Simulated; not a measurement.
Two isomers of C3H7NSi: A = `CC([SiH3])=C=N`, B = `C=C[SiH]1CN1`.

Computed with an electronic-structure code on PBE0-D4/def2-TZVP structures; ΔE is electronic, products minus reactants. CCSD(T)/CBS adds triple-zeta CCSD(T) − MP2 to the extrapolated MP2 energy (def2 sets, frozen cores). DFT in def2-TZVPP. B3LYP here is the variant with VWN-RPA as its local correlation; programs differ in this. Each species was taken in one conformer, which may not be the lowest.

Task: Which is lower in electronic energy at CCSD(T)/CBS, and by how much? (Estimate.)

Result: Computed: A, by 7.3 kJ/mol.

Task: Give E(B) − E(A) in kJ/mol with CCSD(T)/def2-TZVPP, B3LYP, r2SCAN-D4, MP2/def2-TZVPP, B2PLYP, PBE-D4, ωB97M-V. (Estimate.)

Result: the program gave: CCSD(T)/def2-TZVPP 14.7, B3LYP 29.5, r2SCAN-D4 22.1, MP2/def2-TZVPP 13.9, B2PLYP 24.5, PBE-D4 22.9, ωB97M-V 11.6. None reverses the order clearly.

Largest T1 diagnostic: 0.014.

From PBE to PBE0 (25 % exact exchange), in def2-TZVPP and without D4, E(B) − E(A) moves by −7.3 kJ/mol. In def2-TZVPP, CCSD(T) changes the Hartree–Fock value by −19.9 kJ/mol (the triples alone add +1.0 kJ/mol) and MP2 changes it by −20.7 kJ/mol.

Wall times of runs on species here (12 atoms): PBE-D4/def2-TZVPP single point (2 runs), 1.1 to 2.1 s each; PBE0-D4/def2-TZVP vibrational analysis, 71 s. They ran on 4 threads of Intel Xeon Platinum 8488C (where recorded). Some hosts were shared, so the times are rough. The program was a development build.
